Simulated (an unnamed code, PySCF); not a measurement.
Complex: AsH3 (SMILES [AsH3]) (first 4 atoms) with H4OSi (SMILES O[SiH3]); geometry from B3LYP-D3(BJ)/def2-TZVP, rigid monomers moved along the line of their centres of mass till As1···H7 is 2.37 Å.
(charge 0, multiplicity 1):
```xyz
10

As    -0.37087    -0.12669    -0.24454
H     -1.82746    -0.18720    -0.67451
H      0.14982    -0.50947    -1.62038
H     -0.25697     1.36492    -0.51510
O      0.67792    -1.30685     2.66302
Si     0.55502    -0.04824     3.71966
H      0.41897    -1.13882     1.74752
H      1.43999     1.08325     3.34103
H      0.96009    -0.57170     5.03993
H     -0.83320     0.47572     3.79597
```

Counterpoise-corrected where a basis set is named; no monomer relaxation. Rows marked so take none.

Frozen-core correlation. Filled d and f shells under p-block atoms count as core. CBS(a, b) extrapolates the correlation energy as X⁻³ and adds the Hartree–Fock energy of set b. Rows in 6-31G*, STO-3G carry no dispersion term and start afresh at each structure (6-31G* with six Cartesian d functions); the Pople sets are all-electron and without relativity.

Programs: unnamed code (Gaussian orbitals); PySCF for 6-31G* rows, STO-3G rows, the dispersion terms.

```tsv
level	interaction energy (meV)
HF/STO-3G (no counterpoise)	-47.3
HF/def2-SVPD	68.3
BP86/6-31G* (no counterpoise)	-53.7
B3LYP/6-31G* (no counterpoise)	-47.3
PBE0-D4/def2-TZVPPD	-136.2
MP2/def2-SVPD	-54.6
CCSD/def2-SVPD	-20.7
CCSD(T)/def2-SVPD	…
MP2/CBS(def2-SVPD, def2-TZVPPD) + ΔCCSD(T)/def2-SVPD	…
```

Task: What belongs in the gaps?

Result: 
- CCSD(T)/def2-SVPD, interaction energy (meV): -40.6
- MP2/CBS(def2-SVPD, def2-TZVPPD) + ΔCCSD(T)/def2-SVPD, interaction energy (meV): -77.9

The unnamed code is a quantum-chemistry and plane-wave program.
